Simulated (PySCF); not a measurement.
TDDFT excited states: C4H5ClSi

Species: C₄H₅ClSi.
SMILES: `ClC1=CC=C[SiH2]1`

Computed with TDDFT CAM-B3LYP/def2-SVPD, vertical, gas phase, core orbitals frozen in the response in PySCF. Isolated species at its GFN2-xTB geometry, gas phase.

Task: List the vertical singlet excitations with oscillator strengths and describe the spectrum.

Result: 

```
state  E (eV)  E (kJ/mol)  λ (nm)       f  |μ| (D)  symmetry  main configurations (H = HOMO, L = LUMO)
   S1    4.11         397   301.4   0.096     2.48        A′                                 H→L (98%)
   S2    5.32         513   233.1  0.0000     0.03         –                               H-1→L (92%)
   S3    6.03         582   205.7  0.0012     0.23         –                  H→L+1 (76%), H→L+2 (19%)
   S4    6.16         594   201.3  0.0020     0.30        A″      H→L+2 (45%), H→L+3 (39%), H→L+1 (8%)
   S5    6.41         619   193.3  0.0017     0.27         –                               H-3→L (89%)
   S6    6.46         624   191.8  0.0061     0.50        A″      H→L+3 (37%), H→L+2 (29%), H→L+4 (9%)
   S7    6.67         644   185.8   0.035     1.18        A′                  H-2→L (69%), H→L+6 (27%)
   S8    7.05         681   175.7  0.0000     0.02         –                               H→L+4 (85%)
```

Triplets (Tamm–Dancoff): T1 2.44 eV, H→L (94%); T2 4.68 eV, H-2→L (52%), H→L+6 (33%); T3 4.98 eV, H-1→L (88%).

The lowest singlet comes at 301 nm (397 kJ/mol) in the ultraviolet; it is of moderate strength; its leading configuration is HOMO→LUMO (98%). The lowest level is also the most intense of those listed (f = 0.096). Löwdin shares by element: HOMO carbon 60% or more, chlorine 18% (atoms not listed hold the other 21%); LUMO carbon 73% (atoms not listed hold the other 27%). Of the 8 states listed, 2 reach f = 0.01 and 2 stay under 0.0005. The listed states span 2.94 eV, and the widest gap between neighbours is 1.21 eV (S1 to S2). Orbital energies (eV): HOMO-3 -10.83, HOMO-2 -10.47, HOMO-1 -9.61, HOMO -7.85, LUMO -0.67, LUMO+1 1.13, LUMO+2 1.27. Symmetry labels in Cs follow from the direction of the transition dipole and are given only for states with f of 0.002 or more. Singlets were solved by full linear response, triplets in the Tamm–Dancoff approximation.

The TDDFT CAM-B3LYP/def2-SVPD run behind this (11 atoms in its input) took 69 s (wall time) on one thread of Intel Xeon at 2.5 GHz, with a peak memory of 0.74 GiB. The host was shared, so the time is rough.
